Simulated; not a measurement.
The numbers below are computed, except where a source is named.
Q: These are the eigenvalues of the occupied orbitals of an atom or ion with whole-number occupations (eV). Level of theory: Dirac Kohn-Sham, PBE, spin-unpolarised, spherical densities, point nucleus (a radial shooting solver on a logarithmic mesh with Libxc functionals).

| orbital | eigenvalue |
|---|---|
| 1s1/2 | -109914.2 |
| 2s1/2 | -20436.95 |
| 2p1/2 | -19691.31 |
| 2p3/2 | -16256.29 |
| 3s1/2 | -5192.554 |
| 3p1/2 | -4854.988 |
| 3p3/2 | -4068.147 |
| 3d3/2 | -3531.346 |
| 3d5/2 | -3369.983 |
| 4s1/2 | -1376.582 |
| 4p1/2 | -1225.746 |
| 4p3/2 | -1022.875 |
| 4d3/2 | -781.9562 |
| 4d5/2 | -744.4425 |
| 4f5/2 | -428.4824 |
| 4f7/2 | -418.9107 |
| 5s1/2 | -375.9645 |
| 5p1/2 | -318.4867 |
| 5p3/2 | -271.6594 |
| 5d3/2 | -187.2853 |
| 5d5/2 | -180.2575 |
| 6s1/2 | -132.0388 |
| 6p1/2 | -113.3292 |
| 6p3/2 | -102.6879 |

Which element is it, and in what charge state? The configuration may be excited. Open shells, if any, are shared by 2j + 1.

A: Z = 90, thorium, charge +8: Th8+ in [Hg] 6p2. The list shows which subshells hold electrons but not how many an open one holds; the 1s level, -4039.3 hartree, gives Z - s = 89.9 by -(Z - s)^2/2, which with screening and relativity narrows Z to a few neighbours, and the depths of the outer levels then fix element, charge and occupations together.

The run behind this needed 0.17 s of wall time on one thread (processor not recorded).
